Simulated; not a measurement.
Values are calculated unless marked as measured or tabulated.
Cs I, configuration [Kr] 4d10 5s2 5p5 6s1 5d1 (not the ground configuration).

Level of theory: Dirac Kohn-Sham, PBE, spin-unpolarised, spherical densities, point nucleus; open shells fill j = l - 1/2 first (a radial shooting solver on a logarithmic mesh with Libxc functionals).

Energy parts (hartree):
part                       energy
total                  -7789.7827
kinetic                 8296.0559
electron-nucleus      -18936.1836
Hartree                 3042.8476
exchange-correlation    -192.5026

Orbitals (lengths in bohr, moments of r in powers of bohr; r(90%) holds 90 % of the orbital's charge):
orbital  occ.  eigenvalue (hartree)  r(90%)      <r>  small-component weight
1s1/2       2             -1314.734  0.0470  0.02611                4.12e-02
2s1/2       2             -206.2658   0.173   0.1117                8.86e-03
2p1/2       2             -194.0478   0.154  0.09403                8.90e-03
2p3/2       4             -181.1017   0.162  0.09992                8.41e-03
3s1/2       2             -42.98947   0.439   0.2987                2.66e-03
3p1/2       2             -37.88786   0.434   0.2887                2.60e-03
3p3/2       4             -35.40685   0.451   0.3005                2.47e-03
3d3/2       4             -26.44716   0.426   0.2714                2.35e-03
3d5/2       6             -25.92047   0.431   0.2751                2.31e-03
4s1/2       2              -8.21943   1.000   0.6946                7.88e-04
4p1/2       2              -6.38878    1.05   0.7205                7.25e-04
4p3/2       4              -5.88258    1.09   0.7479                6.83e-04
4d3/2       4              -2.90644    1.25   0.8298                5.42e-04
4d5/2       6              -2.82234    1.27   0.8401                5.31e-04
5s1/2       2              -1.08389    2.48    1.720                1.58e-04
5p1/2       2              -0.62967    2.90    1.975                1.20e-04
5p3/2       3              -0.56603    3.04    2.065                1.10e-04
5d3/2       1              -0.04968    6.82    4.109                3.06e-05
5d5/2       0              -0.04665    7.02    4.219                2.90e-05
6s1/2       1              -0.10038    7.58    5.147                1.75e-05

The highest occupied level is 5d3/2 at -1.352 eV. The density falls to 0.001 e/bohr^3 at r = 5.28 bohr.

Run time: the run behind this took 0.15 s on one thread (processor not recorded).
